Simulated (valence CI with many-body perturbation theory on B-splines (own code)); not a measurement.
Rg XLVII: calculated level list

Level of theory: valence CI with perturbative core correlation (CI+MBPT): five valence electrons over a frozen Dirac-Fock core [Kr] 4d10 4f14, radial functions for each j: 9 s, 9 p, 8 d, 6 f, 3 g, 1 h, with the one-electron correlation potential Σ1, the two-electron term Σ2, the three-electron term Σ3, Breit, model QED; selected CI, second order for the rest (own B-spline code, finite nucleus).

The last digits are not significant, and no measured levels were compared; by estimate large intervals hold to a few tenths of a per cent, small ones and those within an open d or f shell to about a per cent. The list stops below the first excitations out of the core. The start configuration was taken from a lighter ion of the sequence.

Levels 1 to 7 of 7, with energies above the lowest level, (5s^2 5p1/2^2 5p3/2) J=3/2. "Leading %" is the weight of the configuration and term that name the level; weights of strongly mixed levels are sums over their largest components and can fall short. In the jj column 3d3/2^4 stands for four electrons in 3d with j = 3/2. Lifetimes count E1, E2, E3, M1 and M2 decay at the calculated energies, and are blank where another channel may lead or the interval is too uncertain; long ones can be off by a factor of two.

```json
{"No.": "1", "Configuration": "5s2 5p3", "Term": "2P°", "J": "3/2", "E (eV)": "0.00", "Leading %": "49", "Leading jj": "5s^2 5p1/2^2 5p3/2 (100 %)", "Second component": "27 % 5s2 5p3 2D°", "Lifetime": ""}
{"No.": "2", "Configuration": "5s2 5p2 5d", "Term": "2D", "J": "3/2", "E (eV)": "166.45", "Leading %": "43", "Leading jj": "5s^2 5p1/2^2 5d3/2 (100 %)", "Second component": "33 % 5s2 5p2 5d 4F", "Lifetime": "17.7 ps"}
{"No.": "3", "Configuration": "5s2 5p2 5d", "Term": "2D", "J": "5/2", "E (eV)": "214.97", "Leading %": "36", "Leading jj": "5s^2 5p1/2^2 5d5/2 (99 %)", "Second component": "19 % 5s2 5p2 5d 4D", "Lifetime": "1.27 ps"}
{"No.": "4", "Configuration": "5s2 5p3", "Term": "4S°", "J": "3/2", "E (eV)": "246.73", "Leading %": "55", "Leading jj": "5s^2 5p1/2 5p3/2^2 (100 %)", "Second component": "44 % 5s2 5p3 2D°", "Lifetime": "7.27 ns"}
{"No.": "5", "Configuration": "5s2 5p3", "Term": "2D°", "J": "5/2", "E (eV)": "251.02", "Leading %": "100", "Leading jj": "5s^2 5p1/2 5p3/2^2 (100 %)", "Second component": "", "Lifetime": "12.8 ns"}
{"No.": "6", "Configuration": "5s2 5p3", "Term": "2P°", "J": "1/2", "E (eV)": "257.09", "Leading %": "100", "Leading jj": "5s^2 5p1/2 5p3/2^2 (100 %)", "Second component": "", "Lifetime": "8.98 ns"}
{"No.": "7", "Configuration": "5s 5p4", "Term": "4P", "J": "5/2", "E (eV)": "357.35", "Leading %": "67", "Leading jj": "5s 5p1/2^2 5p3/2^2 (98 %)", "Second component": "30 % 5s 5p4 2D", "Lifetime": "1.27 ps"}
```

The ionisation energy to 5s2 5p2 3P_0 of the next ion comes out as 1912.3 eV. All 7 levels together are meant to be complete up to 365.20 eV.

Time and hardware: the run behind this took 2 min of wall time on one thread of Arm Neoverse V1. The host was shared, so the time is rough.
